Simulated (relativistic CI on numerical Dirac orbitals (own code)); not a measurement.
Slater and spin-orbit integrals, Db LVII

Method of calculation: Dirac-Coulomb-Breit CI, orbitals from a KLI potential per configuration, a model potential for QED, unscaled Slater integrals (own radial code, finite nucleus).

Slater integrals F^k, G^k are unscaled and averaged over j, outside the closed core [Ar] 3d10; ζ comes from projecting the Hamiltonian with its Breit term on Σ l·s of the shell.

- 4s2.4p6.4d10.4f3: F^2(4f,4f) = 434440, F^4(4f,4f) = 285590, F^6(4f,4f) = 209660, ζ(4f) = 72554 cm⁻¹; <r>(4f) = 0.2462, <r^2>(4f) = 0.06861 (bohr units).
- 4s2.4p6.4d9.4f4: ζ(4d) = 333510, F^2(4f,4f) = 433860, F^4(4f,4f) = 285190, F^6(4f,4f) = 209360, F^2(4d,4f) = 376190, F^4(4d,4f) = 243670, G^1(4d,4f) = 369920, G^3(4d,4f) = 259550, G^5(4d,4f) = 192050, ζ(4f) = 72136 cm⁻¹; <r>(4d) = 0.2674, <r^2>(4d) = 0.08198, <r>(4f) = 0.2464, <r^2>(4f) = 0.06877 (bohr units).
- 4s2.4p5.4d10.4f4: ζ(4p) = 3.0727e+06, F^2(4f,4f) = 433870, F^4(4f,4f) = 285190, F^6(4f,4f) = 209360, F^2(4p,4f) = 384430, G^2(4p,4f) = 298700, G^4(4p,4f) = 220580, ζ(4f) = 71962 cm⁻¹; <r>(4p) = 0.2629, <r^2>(4p) = 0.07885, <r>(4f) = 0.2464, <r^2>(4f) = 0.06877 (bohr units).

Averages of the first 10 configurations, taken without configuration mixing, which lowers the lowest level and can move excited configurations by several eV; other configurations of the list can lie among them:

```tsv
Configuration	Parity	States	Average energy above the lowest level (eV)
4s2.4p6.4d10.4f3	odd	364	65.0
4s2.4p6.4d9.4f4	even	10010	504.0
4s2.4p5.4d10.4f4	odd	6006	1086.8
4s2.4p6.4d10.4f2.5s	even	182	683.6
4s2.4p6.4d10.4f2.5p	odd	546	938.0
4s2.4p6.4d10.4f.5s2	odd	14	1321.2
4s.4p6.4d10.4f4	even	2002	1683.9
4s2.4p6.4d9.4f3.5s	odd	7280	1117.7
4s2.4p6.4d10.4f.5s.5p	even	168	1570.9
4s2.4p6.4d10.4f2.5d	even	910	1190.5
```

The run behind this needed 1.4 s of wall time on one thread (processor not recorded).
